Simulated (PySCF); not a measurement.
The aim was a calculation of H₃Ga, triplet, at the geometry of the source list (a higher spin typed on purpose: for a closed-shell molecule this is an excited state) with CAMB3LYP/6-31G*, TDA (PySCF).

Here is a job for PySCF.
```python
from pyscf import gto, scf, dft, tdscf

mol = gto.M(
    atom='''
Ga   -0.000600   -0.000800   -0.001100
H     0.653900   -0.425700    1.355800
H    -0.348500    1.505600   -0.259400
H    -0.304800   -1.079200   -1.095300
''',
    basis='6-31g*',
    charge=0,
    spin=2,
    verbose=3,
)

mf = dft.UKS(mol)
mf.xc = 'camb3lyp'
mf.kernel()
td = mf.TDA()
td.nstates = 5
td.max_cycle = 1
td.kernel()
td.analyze()
```

The log (banner, timings and long lists left out):

```
converged SCF energy = -1926.266771865  <S^2> = 2.0224579  2S+1 = 3.0149348
TD-SCF states [0, 1, 2, 3, 4] not converged.
Excitation energies (eV)
[0.3683224  3.14023365 4.2467847  4.30882959 4.89886198]

** Excitation energies and oscillator strengths **
Excited State   1:      0.36832 eV   3366.19 nm  f=0.0047
Excited State   2:      3.14023 eV    394.82 nm  f=0.0290
Excited State   3:      4.24678 eV    291.95 nm  f=0.1615
Excited State   4:      4.30883 eV    287.74 nm  f=0.0039
Excited State   5:      4.89886 eV    253.09 nm  f=0.2729
```

**Question.** Diagnose this run.

**Answer.** td.max_cycle is too small. The SCF converges, but the TDA excited states don't: `TD-SCF states [0, 1, 2, 3, 4] not converged.`. Mend: leave the default.
```diff
 td.nstates = 5
-td.max_cycle = 1
 td.kernel()
```
In the mended run the five states converge, to 0.169, 2.967, 4.188, 4.218 and 4.390 eV; the SCF energy stays at -1926.26677 Eh.
